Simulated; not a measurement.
Calculated with an electronic-structure code (gas phase, PBE0-D4/def2-TZVP geometries, no zero-point term in ΔE). CCSD(T)/CBS is the MP2 limit (def2-TZVPP, def2-QZVPP) plus CCSD(T) − MP2 in def2-TZVPP, frozen cores. DFT in def2-TZVPP. B3LYP here is the variant with VWN-RPA as its local correlation; programs differ in this. HSE06 is defined as in plane-wave codes. Each species was taken in one conformer, which may not be the lowest.

Consider the redistribution: `B[O][AlH][BH2]` + `[SiH3]OCCS` → `BOCCS` + `[BH2][AlH][O][SiH3]`.

| level | ΔE (kJ/mol) | difference from CCSD(T)/CBS |
| --- | --- | --- |
| LDA (SPW92) | -27.3 | 1.2 |
| PBE-D4 | -26.1 | 2.4 |
| revPBE-D4 | -25.1 | 3.4 |
| BLYP-D4 | -25.3 | 3.2 |
| r2SCAN-D4 | -26.8 | 1.7 |
| B97M-V | -26.7 | 1.8 |
| PBE0-D4 | -26.5 | 2.0 |
| B3LYP-D4 | -25.9 | 2.6 |
| r2SCAN0-D4 | -26.8 | 1.7 |
| HSE06-D4 | -26.5 | 2.0 |
| BHLYP-D4 | -26.6 | 1.9 |
| CAM-B3LYP-D4 | -26.7 | 1.8 |
| ωB97X-V | -26.8 | 1.7 |
| ωB97M-V | -26.9 | 1.6 |
| B2PLYP | -27.4 | 1.1 |
| PBE-QIDH | -27.9 | 0.6 |
| PBE | -26.2 | 2.3 |
| revPBE | -25.7 | 2.8 |
| BLYP | -25.6 | 2.9 |
| r2SCAN | -26.9 | 1.6 |
| PBE0 | -26.6 | 1.9 |
| B3LYP | -26.0 | 2.5 |
| r2SCANh | -26.9 | 1.6 |
| r2SCAN0 | -26.9 | 1.6 |
| HSE06 | -26.6 | 1.9 |
| BHLYP | -26.3 | 2.2 |
| LC-ωPBE | -27.5 | 1.0 |
| RPA@PBE/def2-TZVPP | -29.4 | -0.9 |
| HF/def2-SVP | -25.0 | 3.5 |
| CCSD/def2-SVP | -27.8 | 0.7 |
| CCSD(T)/def2-SVP | -28.2 | 0.3 |
| MP2/def2-TZVPP | -28.9 | -0.4 |
| SCS-MP2/def2-TZVPP | -28.7 | -0.2 |
| CCSD(T)/def2-TZVPP | -29.2 | -0.7 |
| HF/def2-QZVPP | -25.8 | 2.7 |
| MP2/def2-QZVPP | -28.6 | -0.1 |
| SCS-MP2/def2-QZVPP | -28.5 | 0.0 |
| HF/CBS(def2) | -25.9 | 2.6 |
| MP2/CBS(def2) | -28.2 | 0.3 |
| CCSD/CBS(def2) | -28.0 | 0.5 |
| CCSD(T)/CBS | -28.5 | 0 |

**Question.** What do rigid-rotor, harmonic-oscillator terms from PBE0-D4/def2-TZVP frequencies (298.15 K, 1 bar) make of the CCSD(T)/CBS value? (Estimate.)

**Answer.** The calculation gave: ΔZPE = +2.8 kJ/mol, ΔH = -26.5 kJ/mol, ΔS = 12 J/(mol·K), ΔG = -30.0 kJ/mol. Modes under 50 cm⁻¹ make the entropy rough.

Largest T1 diagnostic among the species: 0.014.

In def2-TZVPP, CCSD(T) changes the Hartree–Fock value by −3.8 kJ/mol (the triples alone add −0.5 kJ/mol) and MP2 changes it by −3.5 kJ/mol. Leaving LDA and LC-ωPBE aside and taking each functional with its dispersion term where it has one, the values spread over 2.8 kJ/mol, from PBE-QIDH to revPBE-D4.

CCSD(T)/CBS has its own doubt, a few kJ/mol and more with outer-core shells, so smaller differences from it don't rank the levels.

Wall-clock times of runs on species here (9 to 13 atoms): revPBE-D4/def2-TZVPP single point (4 runs), 1.8 to 3.1 s each; PBE0-D4/def2-TZVPP single point (4 runs), 2.1 to 4.9 s each; CCSD(T)/def2-SVP single point (4 runs), 1.8 to 9.6 s each; r2SCAN0-D4/def2-TZVPP single point (4 runs), 4.1 to 9 s each; MP2/def2-QZVPP single point (4 runs), 13 to 41 s each; PBE0-D4/def2-TZVP vibrational analysis (4 runs), 81 s to 4.7 min each. They ran on 2 to 4 threads of Arm Neoverse V2 (where recorded). Some hosts were shared with other jobs. The program was a development build.
